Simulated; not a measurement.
`[SiH3]BOC[SiH3]` + `OCS[SiH3]` → `[SiH3]OCS[SiH3]` + `BOC[SiH3]`  (cleavage of the Si–B bond)

Program: an electronic-structure code. Geometries: PBE0-D4/def2-TZVP. ΔE: electronic, gas phase. CCSD(T)/CBS is the MP2 limit (def2-TZVPP, def2-QZVPP) plus CCSD(T) − MP2 in def2-TZVPP, frozen cores. Functionals use def2-TZVPP. B3LYP here is the variant with VWN-RPA as its local correlation; programs differ in this. One conformer a species, not always the lowest.

```
             level  ΔE (kJ/mol)
         r2SCAN-D4        -98.9
          B3LYP-D4       -109.8
           ωB97X-V       -106.3
           ωB97M-V       -109.0
               PBE        -80.2
            r2SCAN        -98.4
CCSD(T)/def2-TZVPP       -107.5
SCS-MP2/def2-QZVPP       -121.6
```

**Question.** What does CCSD(T)/CBS give? (Best estimate.)

**Answer.** Computed: -107.5 kJ/mol. The listed levels differ from it by 8.6, -2.3, 1.2, -1.5, 27.3, 9.1, 0.0, -14.1 kJ/mol.

Largest T1 diagnostic among the species: 0.015.

In def2-TZVPP, CCSD(T) changes the Hartree–Fock value by +27.6 kJ/mol (the triples alone add +3.9 kJ/mol) and MP2 changes it by +17.4 kJ/mol. From PBE to PBE0 (25 % exact exchange), in def2-TZVPP and without D4, ΔE moves by −8.8 kJ/mol.

CCSD(T)/CBS has its own doubt, a few kJ/mol and more with outer-core shells, so smaller differences from it don't rank the levels.

Wall times of runs on species here (10 to 14 atoms): PBE0-D4/def2-TZVPP single point (4 runs), 2.7 to 4.7 s each; wB97X-V/def2-TZVPP single point (4 runs), 6.5 to 12 s each; MP2/def2-QZVPP single point (4 runs), 23 to 46 s each; CCSD(T)/def2-TZVPP single point (4 runs), 2.1 to 18 min each. They ran on 2 to 4 threads of Arm Neoverse V1 (where recorded). Some hosts were shared, so the times are rough. The program was a development build.
